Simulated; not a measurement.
sulfur monoxide (OS), triplet, geometry from GFN2-xTB; CCSD/6-31G*.

Starting point, a job that works:

The program was given this input:
Input:
```yaml
crystal:
  periodic: [false, false, false]
  atoms:
    - {symbol: O, position_ang: [-0.00000000, -0.00000000, -0.97801093]}
    - {symbol: S, position_ang: [0.00000000, 0.00000000, 0.48900547]}
basis:
  gaussian:
    orbitals: 6-31G*
magnetization: {spin_polarized: true, initial_magnetization: 2}
correlation: {method: ccsd}
```

It converges to -472.62166 Eh.

Edit:
```diff
 crystal:
-  periodic: [false, false, false]
+  periodic: [true, true, true]
   atoms:
```

What does the program do after this edit?

periodic was left true beside a Gaussian basis. The program stops before any SCF cycle: `Error: YAML parse error: error: line 2 column 3: crystal: missing field 'lattice' (a structure is typed as 'lattice' and 'atoms', a molecule's as 'atoms' in Å alone, or read from a run's directory, 'checkpoint')`.

Edit:
```diff
     orbitals: 6-31G*
-magnetization: {spin_polarized: true, initial_magnetization: 2}
+magnetization: {spin_polarized: true, initial_magnetization: 4}
 correlation: {method: ccsd}
```

What does the program do after this edit?

4 unpaired electrons were typed, another state of the same parity. The run ends without an error, but with the wrong result: -472.30441 Eh against -472.62166 Eh for the correct input (199.1 kcal/mol). Signs: <S^2> 6.01 in place of 2.04.

Edit:
```diff
 correlation: {method: ccsd}
+accuracy: tight
```

What does the program do after this edit?

accuracy has a value that isn't offered. The program stops before any SCF cycle: `Error: YAML parse error: error: line 11 column 1: unknown variant 'tight', expected one of low, medium, high`.
